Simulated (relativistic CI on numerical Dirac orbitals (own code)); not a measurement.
# Ds93+: q coefficients and field-shift factors

These numbers are calculated, not measured: Dirac-Coulomb-Breit CI, KLI orbitals optimised for each configuration, derivatives by finite differences, unscaled Slater integrals, QED left out (own radial code, finite nucleus).

CI space (outside the closed core [Ne]): 3s²3p⁵, 3s²3p⁴3d, 3s3p⁶, 3s²3p³3d², 3s3p⁵3d, 3p⁵3d², 3s3p⁴3d², 3p⁶3d. Levels of other configurations are missing.

With x = (α/α₀)² − 1 an excitation energy changes as ω = ω₀ + qx; K = 2q/ω₀ is the relative enhancement. Terms are leading LS components, so labels can repeat. The field-shift factor is F = δν/δ⟨r²⟩ for the transition from the lowest level.

Lowest level 3s²3p⁵ ²P°3/2.

```
           Level  ω₀ (cm⁻¹)   q (cm⁻¹)      K  F (GHz/fm²)
  3s²3p⁴3d ²D3/2    3269835     407300  0.249          660
  3s²3p⁴3d ⁴D5/2    3361942     397300  0.236          674
  3s²3p⁴3d ²F7/2    3369733     366900  0.218          682
  3s²3p⁴3d ⁴P1/2    3375767     413500  0.245          623
  3s²3p⁴3d ²D3/2    3673622     421400  0.229          713
3s²3p³3d² ⁴F°3/2    6717121     841600  0.251         1430
3s²3p³3d² ²G°7/2    6803221     805800  0.237         1450
3s²3p³3d² ²F°5/2    6804665     830500  0.244         1420
3s²3p³3d² ⁴D°1/2    6817966     847300  0.249         1380
3s²3p³3d² ²P°3/2    7177919     887500  0.247         1450
  3s²3p⁴3d ²F7/2    7224228  4.544e+06   1.26         1620
  3s²3p⁴3d ⁴F9/2    7241351  4.529e+06   1.25         1650
  3s²3p⁴3d ²P1/2    7387134  4.591e+06   1.24         1460
```

At this charge energies of transitions that change n are usually good to better than 1 %, and those within a shell (Δn = 0) to a few per cent.
